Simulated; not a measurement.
Results of a calculation; reference values are marked as such.
Question: Neutral oganesson, [Rn] 5f14 6d10 7s2 7p6. Code: a radial shooting solver on a logarithmic mesh with Libxc functionals. Model: non-relativistic Kohn-Sham, PBE, spin-polarised, spherical densities, point nucleus. Every spin shell is full or empty, so the densities are truly spherical. Functionals are evaluated on that one density, not self-consistently. Rank these orbital-free kinetic functionals by their error against the exact value of the orbitals, and give that value: Thomas-Fermi, von Weizsacker, TF + vW, TF + vW/9, TF + vW/5, LC94, APBEK, revAPBEK, Perdew 92, Thakkar, Pearson, LKT, PG1, DePristo-Kress, Ernzerhof.

Answer: Exact: 46322.7 hartree. From best to worst, with 100 (|E| - |E exact|)/|E exact| (equal figures are ties): LC94 +0.03, APBEK +0.04, revAPBEK +0.15, DePristo-Kress -0.21, Ernzerhof -0.46, Perdew 92 -0.62, TF + vW/9 -0.63, Pearson -0.74, Thakkar -0.89, TF + vW/5 +2.13, Thomas-Fermi -4.08, PG1 +10.68, LKT +13.75, TF + vW +26.98, von Weizsacker -68.94.

Cost: the run behind this needed 0.35 s (wall time) on one thread (processor not recorded).
